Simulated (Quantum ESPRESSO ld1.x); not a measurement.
The numbers below are computed, except where a source is named.
Species: Am42+. Configuration: [Kr] 4d10 4f7. Code: ld1.x of Quantum ESPRESSO 7.5. Model: scalar-relativistic Kohn-Sham, LDA (Slater exchange, VWN5 correlation), spin-polarised, spherical densities, point nucleus; open shells are filled with parallel spins first.

Normalised radial functions P(r) = r R(r), r in bohr:

r	4s up	4d up
0.0006716	0.2667	0.0000
0.0007572	0.2877	0.0000
0.0008537	0.3100	0.0001
0.0009626	0.3335	0.0001
0.001085	0.3581	0.0001
0.001224	0.3837	0.0001
0.00138	0.4102	0.0002
0.001556	0.4374	0.0002
0.001754	0.4649	0.0003
0.001978	0.4924	0.0005
0.00223	0.5194	0.0006
0.002514	0.5454	0.0008
0.002835	0.5694	0.0012
0.003196	0.5907	0.0016
0.003632	0.6092	0.0022
0.004095	0.6211	0.0030
0.004618	0.6264	0.0041
0.005206	0.6234	0.0057
0.00587	0.6102	0.0077
0.006619	0.5848	0.0105
0.007462	0.5453	0.0144
0.008414	0.4898	0.0195
0.009487	0.4165	0.0264
0.0107	0.3242	0.0356
0.01206	0.2123	0.0479
0.0136	0.0814	0.0641
0.01533	-0.0665	0.0853
0.01729	-0.2275	0.1130
0.01949	-0.3953	0.1485
0.02197	-0.5610	0.1937
0.02478	-0.7131	0.2503
0.02793	-0.8373	0.3201
0.0315	-0.9174	0.4045
0.03551	-0.9367	0.5042
0.04004	-0.8800	0.6187
0.04514	-0.7364	0.7455
0.0509	-0.5026	0.8796
0.05739	-0.1867	1.0127
0.06471	0.1891	1.1325
0.07296	0.5867	1.2230
0.08226	0.9539	1.2647
0.09275	1.2294	1.2367
0.1046	1.3521	1.1194
0.1179	1.2737	0.8985
0.1329	0.9730	0.5701
0.1499	0.4669	0.1450
0.1704	-0.2314	-0.3826
0.1921	-0.9320	-0.8981
0.2166	-1.5591	-1.3738
0.2442	-2.0070	-1.7487
0.2753	-2.2077	-1.9729
0.3104	-2.1490	-2.0196
0.35	-1.8764	-1.8932
0.3946	-1.4750	-1.6288
0.4449	-1.0421	-1.2830
0.5016	-0.6579	-0.9202
0.5656	-0.3679	-0.5960
0.6377	-0.1801	-0.3450
0.719	-0.0761	-0.1763
0.8107	-0.0273	-0.0784
0.914	-0.0082	-0.0298
1.031	-0.0020	-0.0095

4s up: eigenvalue -3129.4 eV, 3 radial nodes at r = 0.0145, 0.0610, 0.164 bohr, <r> = 0.294 bohr, 90 % of the charge inside 0.418 bohr. 4d up: eigenvalue -2351.8 eV, 1 radial node at r = 0.155 bohr, <r> = 0.317 bohr, 90 % of the charge inside 0.464 bohr.

Run time: the run behind this took 0.98 s of wall time on one thread (processor not recorded).
